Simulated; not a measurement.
`CC[O][AlH2]` + `OB1CC1` → `[AlH2][O]B1CC1` + `CCO`  (ligand exchange at the Al–O bond)

Isolated molecules relaxed with PBE0-D4/def2-TZVP; ΔE leaves out vibrations. CCSD(T)/CBS is the MP2 limit (def2-TZVPP, def2-QZVPP) plus CCSD(T) − MP2 in def2-TZVPP, frozen cores. Functionals use def2-TZVPP. Each species was taken in one conformer, which may not be the lowest.

```csv
level,ΔE (kcal/mol)
PBE-D4,-0.4
CCSD/CBS(def2),-1.8
```

**Question.** What does CCSD(T)/CBS give? (Best estimate.)

**Answer.** The program gave: -1.4 kcal/mol. The listed levels differ from it by 1.0, -0.4 kcal/mol.

Largest T1 diagnostic among the species: 0.013.

In def2-TZVPP, CCSD(T) changes the Hartree–Fock value by +2.1 kcal/mol (the triples alone add +0.4 kcal/mol) and MP2 changes it by +2.3 kcal/mol.

CCSD(T)/CBS has its own doubt, a few kJ/mol and more with outer-core shells, so smaller differences from it don't rank the levels.

Wall-clock times of runs on species here: PBE0-D4/def2-TZVP vibrational analysis (3 runs), 37 s to 3.3 min each. They ran on 2 threads of AMD EPYC 9B45 (where recorded). Some shared hosts; development build.
